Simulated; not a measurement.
Results at the PBE0-D4/def2-TZVP geometry: HOMO–LUMO gap (PBE/def2-TZVPP) 5.31 eV; HOMO–LUMO gap (B3LYP/def2-TZVPP) 7.14 eV; HOMO energy (ωB97M-V/def2-TZVPP) -9.43 eV.

Each molecule was computed in one conformer, which needn't be the lowest.

(1) Which molecule gave them?
A. `C[SiH](F)CN`
B. `N=C(N)S`
C. `C[Si](C)(N)F`
D. `N[SiH2]CCF`

Answers

(1) A. The others give `C[Si](C)(N)F`: 6.24, 7.93, -10.17; `N[SiH2]CCF`: 5.63, 7.37, -9.88; `N=C(N)S`: 4.94, 6.67, -9.44.

B3LYP here is the variant with VWN-RPA as its local correlation; programs differ in this.

Wall times of runs on species here: PBE0-D4/def2-TZVP vibrational analysis (2 runs), 29 s to 2.5 min each. They ran on 4 threads of Intel Xeon 6975P-C or Intel Xeon at 2.8 GHz. Shared hosts; development build.
